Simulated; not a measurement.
Saddle point of CH6OSSi, singlet (CH₆OSSi ([CH3][O][SiH2][SH]) → SiH₂S ([SiH2][S]) + CH₄O ([CH3][OH]) (still joined by a long Si–O bond); bonds formed: O2–H5; bonds broken: S4–H5; bonds weakened to dative contacts: Si1–O2), PBE0-D4/def2-TZVP structure:

Si1  (-1.259, 0.574, 0.415)
O2  (0.479, 0.143, 0.469)
C3  (1.054, -0.882, -0.348)
S4  (-0.758, 2.437, -0.233)
H5  (0.512, 1.248, 0.057)
H6  (-1.852, -0.433, -0.506)
H7  (-1.782, 0.334, 1.781)
H8  (2.136, -0.827, -0.244)
H9  (0.769, -0.743, -1.394)
H10  (0.702, -1.851, 0.004)
(Å)

Energies are electronic, without zero-point energy. Barriers and step energies count from the start structure reached by relaxing down the imaginary mode; all methods use the PBE0-D4 structures, on which another method's saddle can fall below an end. Computed with an electronic-structure code (basis: def2-TZVPP, with def2-QZVPP for the basis limit); correlated methods freeze the cores. B3LYP uses VWN-RPA correlation. Extrapolation: Hartree–Fock as exp(−7.88 √X), correlation as X^−2.97.

| method | barrier (kJ/mol) | step energy (kJ/mol) |
| --- | --- | --- |
| SPW92 | 110.9 | 113.0 |
| PBE-D4 | 127.3 | 117.0 |
| BLYP-D4 | 141.6 | 123.3 |
| r2SCAN-D4 | ? | 123.7 |
| B97M-V | 148.6 | 122.3 |
| PBE0-D4 | 141.1 | 122.9 |
| B3LYP-D4 | 151.6 | 127.8 |
| r2SCAN0-D4 | 147.4 | 126.5 |
| BHLYP-D4 | 168.5 | 134.4 |
| CAM-B3LYP-D4 | ? | 132.3 |
| wB97X-V | 155.9 | 131.5 |
| wB97M-V | 150.7 | 125.0 |
| B2PLYP | 151.4 | 127.1 |
| PBE-QIDH | 148.3 | 126.1 |
| RPA on PBE | ? | 130.3 |
| HF | 201.0 | 142.7 |
| MP2 | 144.0 | 124.2 |
| CCSD | 163.7 | 131.7 |
| CCSD(T) | 153.6 | 127.5 |

(1) Fill in the withheld barriers. (Judge from chemistry; the value comes from the calculation.)

T1 diagnostic: at most 0.013.

Answers

(1) By the calculation: r2SCAN-D4 138.3; CAM-B3LYP-D4 156.5; RPA on PBE 154.1 kJ/mol. Each is the energy of the saddle less that of the start structure, by the same method.

For comparison, the barrier by CCSD(T) at an estimated basis limit (MP2 extrapolated from triple and quadruple zeta, plus CCSD(T) − MP2 in triple zeta) is 150.2 kJ/mol.

Labels in which every atom is bracketed show which atoms are joined, not bond orders.

For scale, one of the runs: CCSD(T)/def2-TZVPP, 230 basis functions (an equivalent command: `dft run in.yaml --threads 4`). Time: 84 s of wall clock on 4 CPU threads; the host was shared. Peak host memory: 3.8 GiB.
